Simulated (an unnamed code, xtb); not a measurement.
Species: CH₃Li, net charge 0, singlet state. SMILES: [Li][CH3]

Atoms: Li1, C2, H3, H4, H5. Bonds: Li1-C2, C2-H3, C2-H4, C2-H5.

Optimised bond lengths (Å) and angles (degrees) at several levels: GFN-FF with xtb; GFN2-xTB with xtb; r2SCAN/def2-TZVP with the unnamed code; PBE0/def2-TZVP with the unnamed code; wB97X-V/def2-TZVP with the unnamed code.

```json
[
 {"coordinate": "Li1-C2", "GFN-FF": "2.032", "GFN2-xTB": "1.917", "r2SCAN/def2-TZVP": "1.969", "PBE0/def2-TZVP": "?", "wB97X-V/def2-TZVP": "1.969"},
 {"coordinate": "C2-H3", "GFN-FF": "1.090", "GFN2-xTB": "1.095", "r2SCAN/def2-TZVP": "1.100", "PBE0/def2-TZVP": "?", "wB97X-V/def2-TZVP": "1.100"},
 {"coordinate": "Li1-C2-H3", "GFN-FF": "108.8", "GFN2-xTB": "113.4", "r2SCAN/def2-TZVP": "113.4", "PBE0/def2-TZVP": "113.0", "wB97X-V/def2-TZVP": "113.0"},
 {"coordinate": "H3-C2-H4", "GFN-FF": "110.1", "GFN2-xTB": "105.3", "r2SCAN/def2-TZVP": "105.3", "PBE0/def2-TZVP": "?", "wB97X-V/def2-TZVP": "105.7"}
]
```

Task: Some entries are withheld; supply them.

Result: 
- Li1-C2, PBE0/def2-TZVP: 1.963
- C2-H3, PBE0/def2-TZVP: 1.099
- H3-C2-H4, PBE0/def2-TZVP: 105.8
